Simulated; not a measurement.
The gradient vanishes at this geometry of HI2Si.

```xyz
4

I     -2.0706    -0.8924    -0.0270
Si     0.0348     0.2583     0.5136
I      2.0286    -0.9443    -0.2780
H      0.0073     1.5784    -0.2086
```
Charge 0, spin multiplicity 2.

**Question.** A frequency calculation with PBE/def2-TZVP with def2 ECPs, unrestricted follows. What does it show?

**Answer.** Minimum. Modes (cm⁻¹): 76, 302, 378, 526, 657, 2089. At this point <S²> = 0.75. Spin–orbit coupling is left out, which matters for heavy atoms.
